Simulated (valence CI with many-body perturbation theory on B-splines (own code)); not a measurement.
E1 line list for Fl¹⁰⁰⁺

Level of theory: valence CI with perturbative core correlation (CI+MBPT): four valence electrons over a frozen Dirac-Fock core [Ne], a basis of 11 s, 11 p, 10 d, 8 f, 5 g, 2 h functions for each j, with the one-electron correlation potential Σ1, the two-electron term Σ2, the three-electron term Σ3, Breit, model QED; selected CI, second order for the rest, scaled by the run's own slope (own B-spline code, finite nucleus).

The last digits are not significant, and no measured levels were compared; by estimate large intervals hold to a few tenths of a per cent, small ones and those within an open d or f shell to about a per cent. Among the levels kept, up to 1000 cm⁻¹ of a level comes from second order outside the variational space, and about a tenth of that is noise between levels of different J, which matters for small intervals. The start configuration was taken from a lighter ion of the sequence.

Lines 151 to 200 of 543 in falling wavelength, among levels below 11521 eV, chosen from the strongest by gf and those to the six lowest levels. Wavelengths and rates use the calculated energies. Electric multipoles are in the length gauge, E1 and E2 with the static RPA response of the core. Weak lines are less certain than strong ones. Lines between different terms over intervals too small for the method are left out, as are lines whose strength nearly cancels. The highest levels of a list are the least certain.

Levels are named by their leading jj configuration (3d3/2^4 stands for four electrons in 3d with j = 3/2), which in mixed levels can hold well under half, so a name can repeat and another be missing. Letters in brackets count levels of one name in rising energy.

| λ vac (nm) | Upper | Lower | A (s⁻¹) | log gf | Branch % |
| --- | --- | --- | --- | --- | --- |
| 0.8230 | (3s^2 3p1/2 4d3/2) J=1 | (3s^2 3p1/2 4p1/2) J=1 | 1.35e+13 | -0.39 | 2.1 |
| 0.8122 | (3s^2 3p1/2 4f5/2) J=2 | (3s 3p1/2^2 4p1/2) J=1 | 5.79e+12 | -0.54 | 0.4 |
| 0.4188 | (3s^2 3p3/2^2) J=2 | (3s^2 3p1/2 3d3/2) J=2 | 2.73e+10 | -3.45 | 3.6 |
| 0.4174 | (3s^2 3p3/2^2) J=2 | (3s 3p1/2^2 3p3/2) J=1 | 2.66e+11 | -2.46 | 34.7 |
| 0.4125 | (3s^2 3p3/2^2) J=0 | (3s 3p1/2^2 3p3/2) J=1 | 2.69e+11 | -3.16 | 42.3 |
| 0.4122 | (3s^2 3p3/2^2) J=2 | (3s 3p1/2^2 3p3/2) J=2 | 1.00e+11 | -2.90 | 13.0 |
| 0.3483 | (3p1/2 3p3/2^2 3d3/2) J=3 [b] | (3s^2 3d3/2^2) J=2 | 9.70e+12 | -0.91 | 3.6 |
| 0.3466 | (3s 3p3/2^2 3d5/2) J=4 [a] | (3s^2 3p3/2 3d5/2) J=3 | 2.69e+13 | -0.36 | 40.0 |
| 0.3463 | (3p1/2 3p3/2 3d3/2^2) J=3 [a] | (3s 3p1/2 3d3/2^2) J=2 [b] | 9.74e+12 | -0.91 | 4.4 |
| 0.3445 | (3s 3p3/2^2 3d5/2) J=0 | (3s^2 3p3/2 3d5/2) J=1 | 5.95e+13 | -0.97 | 92.3 |
| 0.3443 | (3s 3p3/2^2 3d3/2) J=3 [a] | (3s^2 3p3/2 3d3/2) J=2 | 4.31e+13 | -0.27 | 21.3 |
| 0.3442 | (3s 3p1/2 3p3/2 3d3/2) J=2 [a] | (3s^2 3p1/2 3d3/2) J=2 | 4.00e+12 | -1.45 | 46.0 |
| 0.3437 | (3s 3p1/2 3p3/2^2) J=2 [a] | (3s^2 3p1/2 3p3/2) J=2 | 3.39e+11 | -2.52 | 0.9 |
| 0.3434 | (3s 3p1/2 3p3/2 3d5/2) J=2 [a] | (3s^2 3p1/2 3d5/2) J=2 | 2.21e+13 | -0.71 | 85.8 |
| 0.3433 | (3s 3p1/2 3p3/2 3d3/2) J=2 [a] | (3s 3p1/2^2 3p3/2) J=1 | 3.88e+12 | -1.47 | 44.6 |
| 0.3431 | (3p1/2 3p3/2^2 3d3/2) J=2 [b] | (3s 3p1/2 3p3/2 3d3/2) J=1 [d] | 3.58e+13 | -0.50 | 11.5 |
| 0.3431 | (3s 3p1/2 3p3/2 3d3/2) J=1 [a] | (3s^2 3p1/2 3d3/2) J=2 | 2.39e+12 | -1.90 | 43.2 |
| 0.3431 | (3s 3p3/2^2 3d3/2) J=2 [b] | (3s^2 3p3/2 3d3/2) J=1 | 3.73e+13 | -0.48 | 11.8 |
| 0.3425 | (3s 3p1/2 3p3/2^2) J=2 [a] | (3s^2 3p1/2 3p3/2) J=1 | 3.90e+13 | -0.46 | 98.4 |
| 0.3424 | (3s 3p3/2^2 3d5/2) J=5 | (3s^2 3p3/2 3d5/2) J=4 | 5.58e+13 | 0.03 | 99.0 |
| 0.3424 | (3s 3p1/2 3p3/2 3d3/2) J=0 | (3s 3p1/2^2 3p3/2) J=1 | 1.74e+12 | -2.51 | 89.2 |
| 0.3422 | (3p1/2 3p3/2^2 3d3/2) J=2 [c] | (3s 3p1/2 3p3/2 3d3/2) J=1 [d] | 1.39e+13 | -0.91 | 4.6 |
| 0.3422 | (3s 3p1/2 3p3/2 3d3/2) J=2 [c] | (3s^2 3p1/2 3d3/2) J=1 | 2.15e+13 | -0.73 | 6.7 |
| 0.3422 | (3s 3p1/2 3p3/2 3d3/2) J=3 [a] | (3s^2 3p1/2 3d3/2) J=2 | 3.06e+12 | -1.42 | 46.7 |
| 0.3418 | (3s 3p3/2^2 3d5/2) J=4 [a] | (3s^2 3p3/2 3d5/2) J=4 | 3.93e+13 | -0.21 | 58.4 |
| 0.3417 | (3p1/2 3p3/2^2 3d3/2) J=1 [a] | (3s 3p1/2 3p3/2 3d3/2) J=1 [b] | 7.29e+13 | -0.42 | 27.5 |
| 0.3416 | (3p1/2 3p3/2^2 3d3/2) J=3 [a] | (3s 3p1/2 3p3/2 3d3/2) J=2 [c] | 1.18e+13 | -0.84 | 3.9 |
| 0.3414 | (3p1/2 3p3/2^2 3d3/2) J=3 [b] | (3s 3p1/2 3p3/2 3d3/2) J=2 [d] | 9.54e+13 | 0.07 | 35.7 |
| 0.3414 | (3p1/2 3p3/2^2 3d3/2) J=0 | (3s 3p1/2 3p3/2 3d3/2) J=1 [c] | 1.09e+14 | -0.72 | 43.8 |
| 0.3414 | (3s 3p3/2^2 3d3/2) J=4 | (3s^2 3p3/2 3d3/2) J=3 | 9.43e+13 | 0.17 | 47.3 |
| 0.3408 | (3s 3p1/2 3p3/2 3d5/2) J=3 [b] | (3s^2 3p1/2 3d5/2) J=3 | 2.07e+13 | -0.60 | 82.9 |
| 0.3405 | (3p1/2 3p3/2^2 3d3/2) J=3 [a] | (3s 3p1/2 3p3/2 3d3/2) J=3 [c] | 9.91e+12 | -0.92 | 3.3 |
| 0.3404 | (3p1/2 3p3/2^2 3d3/2) J=4 | (3s 3p1/2 3p3/2 3d3/2) J=3 [c] | 1.47e+13 | -0.64 | 5.6 |
| 0.3404 | (3s 3p1/2 3p3/2^2) J=3 | (3s^2 3p1/2 3p3/2) J=2 | 2.81e+13 | -0.47 | 99.0 |
| 0.3402 | (3p1/2 3p3/2 3d3/2^2) J=2 [b] | (3s 3p1/2 3d3/2^2) J=1 [b] | 5.67e+13 | -0.31 | 22.7 |
| 0.3401 | (3s 3p3/2^2 3d3/2) J=1 [a] | (3s 3p1/2 3p3/2^2) J=1 [b] | 8.96e+13 | -0.33 | 41.8 |
| 0.3399 | (3s 3p1/2 3p3/2 3d5/2) J=4 [b] | (3s^2 3p1/2 3d5/2) J=3 | 1.25e+13 | -0.71 | 81.3 |
| 0.3398 | (3p1/2 3p3/2^2 3d3/2) J=2 [a] | (3s 3p1/2 3p3/2 3d3/2) J=2 [b] | 5.25e+13 | -0.34 | 22.9 |
| 0.3397 | (3s 3p1/2 3p3/2 3d3/2) J=2 [a] | (3s 3p1/2^2 3p3/2) J=2 | 4.99e+11 | -2.37 | 5.7 |
| 0.3394 | (3p1/2 3p3/2^2 3d3/2) J=1 [b] | (3s^2 3d3/2^2) J=0 [a] | 8.07e+13 | -0.38 | 22.2 |
| 0.3393 | (3p1/2 3p3/2 3d3/2^2) J=3 [a] | (3p1/2^2 3p3/2 3d3/2) J=3 | 2.13e+13 | -0.59 | 9.6 |
| 0.3393 | (3s 3p1/2 3p3/2 3d5/2) J=2 [b] | (3s^2 3p1/2 3d5/2) J=3 | 2.52e+13 | -0.66 | 76.0 |
| 0.3392 | (3p1/2^2 3p3/2^2) J=2 | (3s^2 3p1/2 3d3/2) J=2 | 3.38e+12 | -1.54 | 5.3 |
| 0.3391 | (3p1/2 3p3/2^2 3d3/2) J=4 | (3s 3p1/2 3p3/2 3d3/2) J=3 [b] | 1.75e+14 | 0.43 | 66.8 |
| 0.3390 | (3p1/2 3p3/2 3d3/2^2) J=4 | (3p1/2^2 3p3/2 3d3/2) J=3 | 1.75e+14 | 0.43 | 82.8 |
| 0.3390 | (3p1/2 3p3/2^2 3d3/2) J=1 [a] | (3s 3p1/2 3p3/2 3d3/2) J=2 [b] | 3.39e+13 | -0.76 | 12.8 |
| 0.3390 | (3s 3p3/2^2 3d3/2) J=1 [c] | (3s^2 3p3/2 3d3/2) J=2 | 8.27e+13 | -0.37 | 24.5 |
| 0.3390 | (3p1/2^2 3p3/2 3d5/2) J=4 | (3s 3p1/2^2 3d5/2) J=3 | 3.05e+13 | -0.33 | 94.8 |
| 0.3389 | (3p1/2 3p3/2^2 3d3/2) J=2 [b] | (3s 3p1/2 3p3/2 3d3/2) J=2 [c] | 1.80e+13 | -0.81 | 5.8 |
| 0.3389 | (3p1/2 3p3/2 3d3/2^2) J=1 [c] | (3s 3p1/2 3d3/2^2) J=2 [b] | 2.18e+13 | -0.95 | 7.2 |

The run behind this took 1.9 min on one thread of Arm Neoverse V2. The host was shared with other jobs.
